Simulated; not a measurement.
Geometry optimisation, RKS PBE-D4/STO-3G.

Input:

```yaml
crystal:
  periodic: [false, false, false]
  atoms:
    - { symbol: C, position_ang: [-0.0923, -1.6449, -0.4499] }
    - { symbol: C, position_ang: [-0.0076, -0.1704, 0.0662] }
    - { symbol: C, position_ang: [1.4372, 0.2721, 0.1119] }
    - { symbol: O, position_ang: [2.2707, -0.5325, 1.0037] }
    - { symbol: B, position_ang: [-0.842, 0.8332, -0.8716] }
    - { symbol: F, position_ang: [-0.5091, 1.0092, -2.2528] }
    - { symbol: P, position_ang: [-2.2765, 1.8646, -0.1056] }
    - { symbol: H, position_ang: [-1.1723, -1.8828, -0.4989] }
    - { symbol: H, position_ang: [0.292, -1.672, -1.4414] }
    - { symbol: H, position_ang: [0.3922, -2.3072, 0.2325] }
    - { symbol: H, position_ang: [-0.437, -0.1307, 1.1156] }
    - { symbol: H, position_ang: [1.9496, 0.2042, -0.8668] }
    - { symbol: H, position_ang: [1.496, 1.3611, 0.4353] }
    - { symbol: H, position_ang: [1.9121, -0.2575, 1.9433] }
    - { symbol: H, position_ang: [-1.5416, 2.2814, 1.052] }
    - { symbol: H, position_ang: [-2.8942, 0.7497, 0.5708] }
basis:
  gaussian: { orbitals: STO-3G }
hamiltonian:
  xc: pbe
  dispersion: d4
relax:
  f_tol: 0.02
  max_steps: 40
scf:
  lower_state_search: "off"
```

Command:

```bash
$ dft run input.yaml --threads 1 --pin off --max-ram 2048MiB --backend cpu --events-out ev --progress --plain --runs-dir out
```

Where does it end, and by what steps?

The run converged. Limits of this set-up: minimal basis. After 20 steps the energy has fallen by 0.860 eV; H16 moved furthest, 1.85 Å.

```
step  energy less start (eV)  largest force component (eV/Å)  accepted
   0                  0.0000                           4.110       yes
   1                 -0.4808                           2.378       yes
   2                 -0.5968                           0.540       yes
   3                 -0.6080                           0.190       yes
   4                 -0.6117                           0.230       yes
   5                 -0.6166                           0.139       yes
   6                 -0.6206                           0.328       yes
   7                 -0.6259                           0.274       yes
   8                 -0.6392                           0.552       yes
   9                 -0.6543                           0.536       yes
  10                 -0.6935                           0.500       yes
  11                 -0.7229                           0.553       yes
  12                 -0.7378                           0.912       yes
  13                 -0.8081                           0.258       yes
  14                 -0.8369                           0.231       yes
  15                 -0.8458                           0.511       yes
  16                 -0.8563                           0.237       yes
  17                 -0.8581                           0.089       yes
  18                 -0.8599                           0.058       yes
  19                 -0.8602                           0.023       yes
  20                 -0.8603                           0.010       yes
```

```xyz
16
Properties=species:S:1:pos:R:3
C 0.110 -1.739 -0.472
C -0.046 -0.310 0.136
C 1.383 0.390 0.195
O 2.405 -0.423 0.872
B -1.072 0.630 -0.668
F -1.403 0.290 -1.909
P -1.605 2.314 0.058
H -0.798 -2.348 -0.302
H 0.288 -1.683 -1.563
H 0.974 -2.253 -0.009
H -0.379 -0.413 1.194
H 1.769 0.538 -0.841
H 1.265 1.404 0.663
H 1.995 -0.490 1.825
H -1.979 1.785 1.317
H -2.928 2.288 -0.449
```

Whether the end is a true minimum wasn't checked by a vibrational analysis.

Run time: 45 s on 1 thread of Intel(R) Xeon(R) 6975P-C (Granite Rapids), with other jobs on the host, peak memory 0.19 GiB.
